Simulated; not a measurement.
Relaxation of CH₆ClNZn (10 atoms, charge 0, multiplicity 1), to a largest force component of 0.03 eV/Å in at most 50 steps.

Method: UKS PBE-D4/def2-SVP.

```xyz
10
Properties=species:S:1:pos:R:3:forces:R:3
Zn 0.008 0.412 0.370 -0.60 0.23 -0.43
Cl -0.576 -1.877 -2.265 -0.09 0.18 0.07
C 1.519 -0.363 1.285 0.02 -0.01 0.00
H -1.235 -0.764 -1.983 0.05 0.22 0.24
N -1.481 1.073 -0.615 0.63 -0.63 0.11
H 1.468 -1.470 1.223 0.00 0.01 0.00
H 1.553 -0.073 2.354 0.00 0.00 0.00
H 2.470 -0.042 0.811 -0.01 0.00 0.00
H -2.374 1.119 -0.107 0.00 0.00 0.00
H -1.353 1.985 -1.072 0.01 0.00 0.00
```

Q: Where does it end, and by what steps?

A: The forces met the threshold. After 14 steps the energy has fallen by 1.689 eV; H4 moved furthest, 1.34 Å. Parted: Cl2–H4. Joined: Zn1–Cl2, H4–N5.

```csv
step,energy less start (eV),largest force component (eV/Å),accepted
0,0.0000,0.633,yes
1,-0.1495,0.483,yes
2,-0.2832,0.695,yes
3,-0.3875,0.689,yes
4,-0.5106,2.263,yes
5,-0.7720,3.638,yes
6,-1.2548,0.945,yes
7,-1.4508,0.773,yes
8,-1.5945,0.240,yes
9,-1.6594,0.256,yes
10,-1.6717,0.433,yes
11,-1.6864,0.161,yes
12,-1.6882,0.050,yes
13,-1.6879,0.141,no
14,-1.6890,0.011,yes
```

```xyz
10
Properties=species:S:1:pos:R:3
Zn 0.221 -0.676 -0.338
Cl -0.467 -1.831 -2.081
C 1.431 -0.394 1.172
H -1.766 0.384 -1.537
N -1.344 0.822 -0.702
H 1.785 -1.357 1.593
H 0.939 0.173 1.989
H 2.329 0.179 0.860
H -2.083 0.927 0.006
H -1.044 1.772 -0.962
```

Run time: 51 s on 4 threads of Arm Neoverse N1 (shared host), peak memory 0.2 GiB.
